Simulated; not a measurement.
Reactions of C₂H₇AlGe, SMILES `C=[C]([AlH2])[GeH3]`.

Calculated with an electronic-structure code (gas phase, PBE0-D4/def2-TZVP geometries, no zero-point term in ΔE). CCSD(T)/CBS is the MP2 limit (def2-TZVPP, def2-QZVPP) plus CCSD(T) − MP2 in def2-TZVPP, frozen cores. This one scheme is used for every species, atoms too. DFT in def2-TZVPP. Open shells (•) are unrestricted, without spin–orbit coupling. Spin–orbit coupling would lower the free atoms: a little for Al, C; clearly for Ge. For Br, Ge outer-core shells are correlated without core-valence functions, so the limit isn't a true one: a few kJ/mol of doubt a bond, and 10 to 20 or more in all where bonds break to atoms. Scalar relativity is left out up to krypton. One conformer a species, not always the lowest.

```
                                                                                   reaction  ωB97M-V (kJ/mol)  r2SCAN-D4 (kJ/mol)  MP2/CBS(def2) (kJ/mol)  PBE0-D4 (kJ/mol)
               `C=[C]([AlH2])[GeH3]` + `F[SiH]1CN1` → `F[SiH]1C[N]1[GeH3]` + `C=[CH][AlH2]`               -31                 -30                     -31               -29
                 `C=[C]([AlH2])[GeH3]` + `OP[SiH3]` → `O[P]([AlH2])[SiH3]` + `C=[CH][GeH3]`               -28                 -37                     -28               -38
                  `C=[C]([AlH2])[GeH3]` + `C[S][AlH2]` → `C[S][AlH][GeH3]` + `C=[CH][AlH2]`               -39                 -46                     -33               -48
                                   `C=[C]([AlH2])[GeH3]` + CH₃SH → `C=[C]([AlH2])SC` + GeH₄                13                   4                      15                 7
`C=[C]([AlH2])[GeH3]` + `C[SiH2]N(C)[SiH3]` → `C[SiH2][N](C)[AlH2]` + `C=[C]([SiH3])[GeH3]`               -40                 -44                     -41               -42
                                          `C=[C]([AlH2])[GeH3]` → `C=[CH][AlH2]` + `[GeH2]`               151                 173                     183               168
                                 `C=[C]([AlH2])[GeH3]` + HBr → `C=[C]([GeH3])Br` + `[AlH3]`                62                  60                      60                61
                                            `C=[C]([AlH2])[GeH3]` → Al• + 2 C• + Ge• + 7 H•              3537                3548                    3558              3522
              `C=[C]([AlH2])[GeH3]` + `N[SiH](F)F` → `F[SiH](F)[NH][GeH3]` + `C=[CH][AlH2]`               -18                 -16                     -13               -14
```

Question: Give the CCSD(T)/CBS values in the same order. (Best estimate.)

Answer: The calculation gave: -30, -30, -39, 17, -42, 164, 62, 3552, -16 kJ/mol.

Largest T1 diagnostic: 0.018, for Al•.

Wall times of runs on species here (2 to 16 atoms): PBE0-D4/def2-TZVPP single point (21 runs), 0.35 to 6 s each on 2 to 4 threads, plus one NVIDIA H100 GPU for one of the runs; CCSD(T)/def2-QZVPP single point (6 runs), 4.9 to 33 s each on 2 to 4 threads, plus one NVIDIA H100 GPU for one of the runs; MP2/def2-QZVPP single point (15 runs), 4 to 38 s each on 2 to 4 threads, plus one NVIDIA H100 GPU for one of the runs; PBE0-D4/def2-TZVP vibrational analysis (14 runs), 3 s to 3.7 min each on 2 to 4 threads, plus one NVIDIA H100 GPU for one of the runs. They ran on various AMD EPYC, Arm Neoverse and Intel Xeon processors (where recorded). Some hosts and some GPUs were shared with other jobs. The program was a development build.
